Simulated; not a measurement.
All-electron atom: the radon ion Rn7+ in [Xe] 4f14 5d10 6s1. All-electron calculation, Dirac Kohn-Sham, LDA (Slater exchange, Perdew-Wang correlation), spin-unpolarised, spherical densities, point nucleus. Program: a radial shooting solver on a logarithmic mesh with Libxc functionals.

Normalised radial functions P(r) = r R(r) (large component), r in bohr:

```
   r/bohr * 5d3/2, o 5d5/2, + 6p3/2 (the largest magnitude, 1.09, reaches the edge; | marks zero, & curves that meet)
 0.002937                             &
 0.003917                             &
 0.005266                             &
  0.00708                             &+
 0.009444                             &+
   0.0127                             & +
  0.01707                             |& +
  0.02277                             |& +
  0.03061                             | o*+
  0.04115                             |   &*
  0.05489                             | +    &
   0.0738                            +|        o*
  0.09922                        +    |         &
   0.1323                        +    |      &
   0.1779                           &o|
   0.2392                 *o          |    +
    0.319              &              |       +
   0.4289                      o *    |+
   0.5767                    +        |         o *
   0.7692                 +           |                       o *
    1.034                            +|                          &
     1.39                             |              +  *o
    1.854                             |       *o            +
    2.493                             | &            +
    3.352                             &     +
    4.471                             &+
    6.011                             &
```

5d3/2: eigenvalue -133.70 eV, 2 radial nodes at r = 0.168, 0.472 bohr, <r> = 1.03 bohr, 90 % of the charge inside 1.51 bohr. 5d5/2: eigenvalue -129.01 eV, 2 radial nodes at r = 0.174, 0.485 bohr, <r> = 1.06 bohr, 90 % of the charge inside 1.55 bohr. 6p3/2 (empty): eigenvalue -77.028 eV, 4 radial nodes at r = 0.0677, 0.191, 0.446, 1.04 bohr, <r> = 1.94 bohr, 90 % of the charge inside 2.71 bohr.

Cost: the calculation behind this took 0.16 s of wall time on one thread (processor not recorded).
